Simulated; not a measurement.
Values are calculated unless marked as measured or tabulated.
Neutral oganesson, configuration [Rn] 5f14 6d10 7s2 7p6 (a chosen configuration; the ground configuration is not known).

Level of theory: Dirac Kohn-Sham, BP86, spin-unpolarised, spherical densities, finite nucleus; Fermi nuclear charge, rms radius 6.14 fm (estimated from 0.836 A^(1/3) + 0.57 fm) (a radial shooting solver on a logarithmic mesh with Libxc functionals).

Energy parts (eV):
part                       energy
total                 -1492456.99
kinetic                2281014.81
electron-nucleus      -4271628.77
Hartree                 519653.95
exchange-correlation    -21496.97

Orbitals (lengths in bohr, moments of r in powers of bohr):
| orbital | occ. | eigenvalue (eV) | <r> | small-component weight |
|---|---|---|---|---|
| 1s1/2 | 2 | -221571.2 | 0.008826 | 2.36e-01 |
| 2s1/2 | 2 | -46275.99 | 0.03612 | 5.92e-02 |
| 2p1/2 | 2 | -45396.10 | 0.02737 | 6.05e-02 |
| 2p3/2 | 4 | -30617.40 | 0.04195 | 4.34e-02 |
| 3s1/2 | 2 | -12566.75 | 0.09677 | 2.09e-02 |
| 3p1/2 | 2 | -12074.25 | 0.08866 | 2.11e-02 |
| 3p3/2 | 4 | -8467.279 | 0.1146 | 1.60e-02 |
| 3d3/2 | 4 | -7634.400 | 0.09740 | 1.60e-02 |
| 3d5/2 | 6 | -7064.646 | 0.1042 | 1.50e-02 |
| 4s1/2 | 2 | -3698.900 | 0.2079 | 8.26e-03 |
| 4p1/2 | 2 | -3443.167 | 0.2024 | 8.24e-03 |
| 4p3/2 | 4 | -2397.101 | 0.2492 | 6.28e-03 |
| 4d3/2 | 4 | -1986.746 | 0.2400 | 6.04e-03 |
| 4d5/2 | 6 | -1828.909 | 0.2518 | 5.67e-03 |
| 4f5/2 | 6 | -1292.992 | 0.2306 | 5.30e-03 |
| 4f7/2 | 8 | -1245.761 | 0.2361 | 5.15e-03 |
| 5s1/2 | 2 | -1021.713 | 0.4077 | 3.23e-03 |
| 5p1/2 | 2 | -901.8599 | 0.4112 | 3.14e-03 |
| 5p3/2 | 4 | -590.5251 | 0.4998 | 2.33e-03 |
| 5d3/2 | 4 | -412.7275 | 0.5220 | 2.08e-03 |
| 5d5/2 | 6 | -370.6070 | 0.5467 | 1.93e-03 |
| 5f5/2 | 6 | -157.2188 | 0.6061 | 1.51e-03 |
| 5f7/2 | 8 | -147.4267 | 0.6202 | 1.45e-03 |
| 6s1/2 | 2 | -218.3174 | 0.8060 | 1.06e-03 |
| 6p1/2 | 2 | -171.1408 | 0.8450 | 9.65e-04 |
| 6p3/2 | 4 | -96.7108 | 1.055 | 6.41e-04 |
| 6d3/2 | 4 | -39.2798 | 1.262 | 4.46e-04 |
| 6d5/2 | 6 | -32.3257 | 1.344 | 3.95e-04 |
| 7s1/2 | 2 | -27.1021 | 1.808 | 2.25e-04 |
| 7p1/2 | 2 | -14.7537 | 2.091 | 1.66e-04 |
| 7p3/2 | 4 | -5.6381 | 2.971 | 7.65e-05 |

The highest occupied level is 7p3/2 at -5.638 eV. The density falls to 0.001 e/bohr^3 at r = 4.86 bohr.

The calculation behind this took 0.31 s (wall time) on one thread (processor not recorded).
